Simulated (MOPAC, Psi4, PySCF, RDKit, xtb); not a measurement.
Internal rotation in C₁₁H₇F₃S, SMILES FC(F)(F)c1ccccc1-c1cccs1. Scanned: dihedral C5–C10–C11–S15; all other coordinates were relaxed at GFN2-xTB. Points at φ and −φ are mirror images.

Geometry of the scan point at -100° (Å):
```
22

F     -0.1243     0.4907     2.5234
C     -0.9021     1.0357     1.5666
F     -1.9901     1.4993     2.2005
F     -0.2440     2.1200     1.1236
C     -1.2361     0.0555     0.4763
C     -2.5409    -0.3980     0.3389
C     -2.8536    -1.3143    -0.6488
C     -1.8634    -1.7792    -1.4980
C     -0.5635    -1.3297    -1.3600
C     -0.2245    -0.4182    -0.3643
C      1.1557     0.0671    -0.2644
C      2.1153    -0.2742     0.6383
C      3.3302     0.4184     0.4364
C      3.2714     1.2811    -0.6076
S      1.7346     1.2697    -1.3759
H     -3.3081    -0.0266     1.0005
H     -3.8697    -1.6608    -0.7544
H     -2.1051    -2.4912    -2.2725
H      0.2109    -1.6846    -2.0232
H      1.9589    -0.9966     1.4191
H      4.2024     0.2780     1.0488
H      4.0358     1.9339    -0.9792
```

Levels of theory: MMFF94 // GFN2-xTB (RDKit); PBE0/def2-SVP // GFN2-xTB (Psi4); PBE0-D3(BJ)/def2-SVP // GFN2-xTB (Psi4); PBE/def2-SVP // GFN2-xTB (Psi4); PBE-D3(BJ)/def2-SVP // GFN2-xTB (Psi4); PM7, restricted, heats of formation // GFN2-xTB (MOPAC); PM3, restricted, heats of formation // GFN2-xTB (MOPAC); GFN1-xTB // GFN2-xTB (xtb); RKS-B3LYP/6-31G* = restricted B3LYP/6-31G*, spherical d, density fitting // GFN2-xTB in PySCF; RHF/LANL2DZ = restricted Hartree-Fock/LANL2DZ, with its core potentials past Ne // GFN2-xTB (PySCF).

Least-squares fit of E(φ) = a0 + Σ (a_n cos nφ + b_n sin nφ), n = 1 to 4, to the 18 scan points, in kcal/mol above the lowest point of each profile (levels whose profile four harmonics don't fit are not listed):

```json
[
 {"method": "MMFF94", "a0": "4.02", "a1": "1.31", "b1": "0.00", "a2": "5.12", "b2": "0.00", "a3": "-0.21", "b3": "0.00", "a4": "1.55", "b4": "0.00", "rms of fit": "0.38"},
 {"method": "PBE0/def2-SVP", "a0": "1.61", "a1": "1.36", "b1": "0.00", "a2": "1.17", "b2": "0.00", "a3": "0.14", "b3": "0.00", "a4": "0.97", "b4": "0.00", "rms of fit": "0.14"},
 {"method": "PBE0-D3(BJ)/def2-SVP", "a0": "1.59", "a1": "1.33", "b1": "0.00", "a2": "1.22", "b2": "0.00", "a3": "0.13", "b3": "0.00", "a4": "0.99", "b4": "0.00", "rms of fit": "0.15"},
 {"method": "PBE/def2-SVP", "a0": "1.62", "a1": "1.29", "b1": "0.00", "a2": "0.68", "b2": "0.00", "a3": "0.14", "b3": "0.00", "a4": "0.94", "b4": "0.00", "rms of fit": "0.11"},
 {"method": "PBE-D3(BJ)/def2-SVP", "a0": "1.61", "a1": "1.26", "b1": "0.00", "a2": "0.70", "b2": "0.00", "a3": "0.13", "b3": "0.00", "a4": "0.96", "b4": "0.00", "rms of fit": "0.13"},
 {"method": "PM7", "a0": "3.42", "a1": "0.01", "b1": "0.00", "a2": "4.36", "b2": "0.00", "a3": "-0.35", "b3": "0.00", "a4": "1.24", "b4": "0.00", "rms of fit": "0.48"},
 {"method": "PM3", "a0": "4.54", "a1": "4.94", "b1": "0.00", "a2": "3.90", "b2": "0.00", "a3": "0.09", "b3": "0.00", "a4": "0.96", "b4": "0.00", "rms of fit": "0.33"},
 {"method": "GFN1-xTB", "a0": "1.16", "a1": "0.59", "b1": "0.00", "a2": "-0.18", "b2": "0.00", "a3": "0.08", "b3": "0.00", "a4": "0.79", "b4": "0.00", "rms of fit": "0.11"},
 {"method": "RKS-B3LYP/6-31G*", "a0": "1.51", "a1": "1.24", "b1": "0.00", "a2": "1.34", "b2": "0.00", "a3": "0.21", "b3": "0.00", "a4": "1.05", "b4": "0.00", "rms of fit": "0.18"},
 {"method": "RHF/LANL2DZ", "a0": "3.10", "a1": "2.62", "b1": "0.00", "a2": "3.25", "b2": "0.00", "a3": "0.26", "b3": "0.00", "a4": "0.98", "b4": "0.00", "rms of fit": "0.27"}
]
```
